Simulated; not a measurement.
All-electron atom: Cn I in [Rn] 5f14 6d8 7s2 6f2 (a chosen configuration; the ground configuration is not known). All-electron calculation, Dirac Kohn-Sham, BP86, spin-unpolarised, spherical densities, finite nucleus; open shells fill j = l - 1/2 first; Fermi nuclear charge, rms radius 6.07 fm (estimated from 0.836 A^(1/3) + 0.57 fm). Program: a radial shooting solver on a logarithmic mesh with Libxc functionals.

Spin-orbit splittings of the eigenvalues, e(l+1/2) - e(l-1/2), with zeta = 2 splitting/(2l+1) and mean radii in bohr:

\begin{tabular}{lrrrrr}
shell & occ. & splitting (eV) & zeta (eV) & <r> j=l-1/2 & <r> j=l+1/2 \\ \hline
2p & 6 & 10840 & 7229 & 0.03121 & 0.04461 \\
3p & 6 & 2620 & 1747 & 0.09861 & 0.1225 \\
3d & 10 & 447.7 & 179.1 & 0.1044 & 0.1109 \\
4p & 6 & 745.7 & 497.1 & 0.2245 & 0.2681 \\
4d & 10 & 120.5 & 48.18 & 0.2595 & 0.2710 \\
4f & 14 & 35.41 & 10.12 & 0.2503 & 0.2557 \\
5p & 6 & 213.1 & 142.0 & 0.4609 & 0.5466 \\
5d & 10 & 30.16 & 12.07 & 0.5783 & 0.6039 \\
5f & 14 & 6.323 & 1.807 & 0.7024 & 0.7193 \\
6p & 6 & 44.26 & 29.51 & 0.9914 & 1.221 \\
6d & 8 & 3.628 & 1.451 & 1.566 & 1.672 \\
6f & 2 & 0.002086 & 0.0005961 & 10.28 & 10.31 \\
\end{tabular}

Timing: the calculation behind this took 0.28 s of wall time on one thread (processor not recorded).
